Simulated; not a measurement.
BClH₅NSi (`B[SiH](N)Cl`). The species carries charge 0 and has multiplicity 1.

```xyz
9

B     0.867    1.341    0.025
Si    0.170   -0.435    0.372
N    -1.444   -0.887    0.169
Cl    1.344   -0.161   -1.487
H     1.918    1.672    0.478
H     0.160    2.122   -0.537
H     0.859   -1.553    1.052
H    -1.745   -1.846    0.140
H    -2.127   -0.253   -0.213
```

What are the harmonic wavenumbers in cm⁻¹ at PBE0-D4/def2-TZVP (finite differences of forces, unscaled)? (An estimate is asked.)

The program gave: 140, 186, 214, 363, 395, 428, 557, 677, 694, 707, 777, 901, 913, 962, 1126, 1579, 2260, 2590, 2691, 3613, 3712.

Is this a minimum?

Yes, all 21 modes are real.

Give the ideal-gas thermochemistry at 298.15 K and 1 bar (rigid rotor, harmonic oscillator; point group C1, symmetry number 1).

Zero-point energy 152.4 kJ/mol; H(298) − E = 171.6 kJ/mol; entropy 325.5 J/(mol·K), of which translation 165.4, rotation 109.0, vibration 51.0; G(298) − E = 74.6 kJ/mol.

And at 400, 500, 600, 800 and 1000 K?


```tsv
T (K)	H − E (kJ/mol)	S (J/mol/K)	G − E (kJ/mol)
400	182.8	357.7	39.7
500	195.3	385.6	2.5
600	209.0	410.4	-37.3
800	238.7	453.1	-123.8
1000	271.0	489.0	-218.1
```

Rotational constants (cm⁻¹)?

0.2595, 0.1027, 0.08624.

Wall-clock times of runs on this molecule (9 atoms): PBE0-D4/def2-TZVP relaxation, 35 s; PBE0-D4/def2-TZVP vibrational analysis, 88 s. They ran on 2 threads of AMD EPYC 9B14. The hosts were shared, and the program was a development build.
